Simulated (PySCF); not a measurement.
Species: C₆H₁₁P₂ (charge +1).
Geometry (PBE0-D3(BJ)/def2-SVP, Å), atoms numbered from 1 in this order:
```xyz
19
C6H11P2 angstrom
C     -1.6723    2.4264    0.3717
C     -1.4744    1.2471    0.5966
P     -1.2113   -0.4264    1.0986
C     -2.2733   -1.3679   -0.0352
C     -3.1670   -0.8472   -0.8785
C      0.4424   -0.6864    0.1991
P      1.7441    0.3079    0.9287
C      3.3718    0.0573    0.2093
H     -1.8651    3.4681    0.1732
H     -2.2054   -2.4539    0.1056
H     -3.2802    0.2335   -1.0095
H     -3.8292   -1.4964   -1.4589
H      0.3693   -0.4375   -0.8727
H      0.7290   -1.7469    0.3009
H      1.7971    0.0458    2.3139
H      1.3833    1.6666    0.8226
H      3.3360    0.2916   -0.8647
H      4.0984    0.7184    0.7048
H      3.6759   -0.9905    0.3477
```

Level: PBE0/pcSseg-1 in PySCF, non-relativistic, on one gas-phase PBE0-D3(BJ)/def2-SVP geometry that isn't relaxed in the solvent. The solvent is an IEF-PCM continuum (van der Waals radii × 1.2). Specific hydrogen bonds and non-electrostatic terms are outside this model.

```json
{"run": "gas", "E − E(gas) (kcal/mol)": "0.00", "HOMO (eV)": "-10.59", "HOMO–LUMO gap (eV)": "5.99"}
{"run": "P", "E − E(gas) (kcal/mol)": "-28.29", "HOMO (eV)": "-8.81", "HOMO–LUMO gap (eV)": "6.14"}
{"run": "Q", "E − E(gas) (kcal/mol)": "-57.11", "HOMO (eV)": "-7.26", "HOMO–LUMO gap (eV)": "6.24"}
```

Q: The runs were made in acetonitrile and cyclohexane. Which run belongs to which solvent?

A: P = cyclohexane, Q = acetonitrile. The dielectric constants are 2.017 (cyclohexane), 35.69 (acetonitrile), and the energy falls further as ε rises. In this model the ground state sees the solvent through ε alone.

Q: How constant is the ratio of the lowering to 1 − 1/ε?

A: 
| solvent | 1 − 1/ε | E − E(gas) (kcal/mol) | ratio (kcal/mol) | polarisation term (kcal/mol) |
| --- | --- | --- | --- | --- |
| cyclohexane | 0.504 | -28.29 | -56.1 | -28.73 |
| acetonitrile | 0.972 | -57.11 | -58.8 | -59.94 |

The ratio changes by +4.7 % in size from cyclohexane to acetonitrile. The polarisation term is half the interaction of the solute with the induced surface charges.

On one thread, Arm Neoverse N1 (aarch64), on a shared host, this took 58 s wall and 1.1 GiB of memory at its peak. This is the whole shielding run at PBE0/pcSseg-1 in acetonitrile, SCF included.
